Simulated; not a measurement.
C4H3NO, SMILES C1OC(=C1)C#N.

Geometry optimised at B3LYP-D3(BJ)/def2-SVP. The structure was generated by enumeration, and PubChem lists no compound with its InChIKey, so it may never have been made.

Two levels are set side by side: PBE/def2-SVPD and PBE0/def2-SVPD. Energy differences of separate SCF runs at the same geometry; the states with an electron removed or added have multiplicity 2 and 2. Differences are taken from unrounded values.

```tsv
quantity	PBE0	PBE	PBE minus PBE0
vertical ionisation energy (eV)	9.73	9.61	-0.12
vertical singlet–triplet gap (eV)	3.11	3.20	0.09
```
